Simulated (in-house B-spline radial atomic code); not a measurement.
Response and correlation of the moscovium ion Mc³⁷⁺

Closed shell [Xe] 4f14 5d10. Computed with an all-electron radial atomic-structure program (B-spline basis): Dirac-Hartree-Fock, relativistic RPA (time-dependent Dirac-Hartree-Fock) for the response and second-order many-body perturbation theory for correlation, no-pair Dirac-Coulomb Hamiltonian, finite nucleus.

The configuration is carried over from the isoelectronic series.

```
multipole (bohr³, bohr⁵, bohr⁷)  uncoupled  coupled RPA
                         dipole    0.12647            ?
                     quadrupole   0.025446     0.025786
                       octupole   0.009751     0.010371
```

Task: What is the coupled dipole polarisability?

Result: 0.10298 atomic units, -19 % against the uncoupled value.

Task: Which subshells carry the dipole polarisability?

Result: 5d5/2 57.7 %, 5d3/2 34.6 %, 5p3/2 4.2 %.

Task: What does the dipole shielding factor come to?

Result: The dipole shielding factor is 0.681, against the exact N/Z = 78/115 = 0.678 of the non-relativistic theorem.

Dipole polarisability at imaginary frequency:

| u (Eh) | α(iu) (bohr³) |
| --- | --- |
| 0 | 0.103 |
| 11.7 | 0.05392 |
| 35.1 | 0.0159 |
| 70.3 | 0.006374 |
| 117 | 0.003008 |
| 234 | 0.0009602 |
| 468 | 0.0002784 |
| 1170 | 4.914e-05 |

Task: What dispersion coefficients follow for two such ions (the dispersion part alone)?

Result: C6 = (3/π)∫α(iu)²du = 0.1028 hartree·bohr⁶ and C8 = 0.1497 hartree·bohr⁸.

Lowest J = 1 odd-parity excitations:

| energy (eV) | oscillator strength | leading channel | weight |
| --- | --- | --- | --- |
| 213.31 | 0.000676 | 5d5/2 → f5/2 | 0.94 |
| 240.41 | 0.917 | 5d5/2 → f7/2 | 0.664 |
| 290.26 | 7.07 | 5d3/2 → f5/2 | 0.764 |
| 363.17 | 1.57 | 5d3/2 → p1/2 | 0.995 |
| 434.11 | 1.35 | 5d5/2 → p3/2 | 0.987 |
| 478.38 | 0.0454 | 5d3/2 → p3/2 | 0.984 |
| 498.69 | 1.29 | 5p3/2 → s1/2 | 0.977 |
| 642.75 | 0.00122 | 5d5/2 → f5/2 | 0.949 |

Second-order correlation energy by the highest angular momentum of the excited pair (hartree): s -0.0668, p -0.3886, d -0.7942, f -1.744, g -1.715, h -0.6153, i -0.2846, k -0.1436.

Task: What is the second-order correlation energy at the partial-wave limit?

Result: The listed waves sum to -5.7522 hartree; extrapolating the increments as (l + 1/2)⁻⁴ gives -6.0456 hartree, -2.11 eV per electron.

Cost: the run behind this took 28 s of wall time on one thread (processor not recorded).
